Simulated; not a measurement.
An input meant for ZnMe(CCH) (C3H4Zn) (charge 0, singlet).

```yaml
crystal:
  periodic: [false, false, false]
  atoms:
    - {symbol: Zn, position_ang: [-0.000711, -0.000939, 0.063612]}
    - {symbol: C, position_ang: [-0.009158, -0.034347, 3.728486]}
    - {symbol: H, position_ang: [-1.605701, 1.070145, 4.483067]}
    - {symbol: H, position_ang: [1.748993, 0.784289, 4.488090]}
    - {symbol: H, position_ang: [-0.175856, -1.977930, 4.458521]}
    - {symbol: C, position_ang: [0.008048, 0.031923, -3.524366]}
    - {symbol: C, position_ang: [0.014409, 0.053824, -5.832620]}
    - {symbol: H, position_ang: [0.019994, 0.073035, -7.864809]}
basis:
  gaussian: {orbitals: def2-mTZVPP}
hamiltonian: {xc: {name: PBE}}
accuracy: high
scf: {omitted_lower_state_checks: [starts]}
output: {forces: true}
```

```sh
$ dft run in.yaml --threads 4 --pin off --events-out ev --progress --plain --max-ram 3916MiB
```

Output, abridged:

```
Functional definition: PBE
2091 factors; integrals over basis functions are off by at most 2.6e-8 eV
mean field evaluation 1: about -51529.3994 eV, gradient 8.2e1 eV
mean field evaluation 2: about -51212.2311 eV, gradient 2.1e2 eV
mean field evaluation 4: about -51536.7294 eV, gradient 5.4e1 eV
mean field evaluation 8: about -51536.7301 eV, gradient 5.4e1 eV
mean field evaluation 16: about -51556.0822 eV, gradient 5.6e-1 eV
mean field evaluation 32: about -51556.0853 eV, gradient 5.8e-5 eV
mean field -51556.08529395 eV, -1894.6511885828 hartree, gradient 2.0e-11 eV, S^2 0.000000; 0 other end points of the search recorded, 0 dependent functions left out
reference -51556.08529836 eV, -1894.6511887451 hartree; 26, 26 occupied and 84, 84 virtual orbitals, 2091 factors
Total energy: -51556.08529836 eV, -1894.6511887451 hartree
Atom 0 at    -0.000711    -0.000939     0.063612 Å, force     0.047546     0.055160     0.077994 eV/Å
Atom 1 at    -0.009158    -0.034347     3.728486 Å, force    -0.008327    -0.025969     2.526282 eV/Å
Atom 2 at    -1.605701     1.070145     4.483067 Å, force     2.079230    -1.438658    -0.957634 eV/Å
Atom 3 at     1.748993     0.784289     4.488090 Å, force    -2.289492    -1.066265    -0.964917 eV/Å
Atom 4 at    -0.175856    -1.977930     4.458521 Å, force     0.217107     2.531215    -0.925063 eV/Å
Atom 5 at     0.008048     0.031923    -3.524366 Å, force    -0.187591    -0.195823    -3.823956 eV/Å
Atom 6 at     0.014409     0.053824    -5.832620 Å, force     0.245417     0.279102     1.333551 eV/Å
Atom 7 at     0.019994     0.073035    -7.864809 Å, force    -0.103891    -0.138761     2.733742 eV/Å
Dipole moment:    -0.010309    -0.010513    -0.226256 e Å
Checks for a lower state left out: starts
```

In this input the coordinates are in bohr but typed as ångström. The calculation finished and met its thresholds. The result belongs to that input, not to the species as meant.

The run behind this (8 atoms in its input) needed 49 s (wall time) on 4 threads of Intel Xeon at 2.5 GHz. The host was shared with other jobs. The program was a development build.
